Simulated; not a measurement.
Kinetic energies: the exact non-interacting value of the Kohn-Sham orbitals and orbital-free approximations, in hartree. Species: Rf4+ [Rn] 5f14; No [Rn] 5f14 7s2; O4+ [He] 2s2; No [Rn] 5f14 7s2. Calculated with a radial shooting solver on a logarithmic mesh with Libxc functionals: non-relativistic Kohn-Sham, PBE, spin-polarised, spherical densities, point nucleus. Every spin shell is full or empty, so the densities are truly spherical. Functionals are evaluated on that one density, not self-consistently.

functional	Rf4+	No	O4+	No
exact	34333.0	32788.6	68.2089	32788.6
Thomas-Fermi	32881	31393	60.925	31393
TF + vW	44005	42085	121.86	42085
TF + vW/9	34117	32581	67.696	32581
LC94	34348	32802	67.719	32802
Thakkar	34045	32515	67.849	32515
Pearson	34074	32539	64.923	32539
LKT	39288	37553	102.72	37553
PG1	38186	36494	97.799	36494
Ernzerhof	34180	32641	69.029	32641

Cost: 4 timed runs behind this took 0.13 to 0.52 s of wall time each, on one thread (processor not recorded).
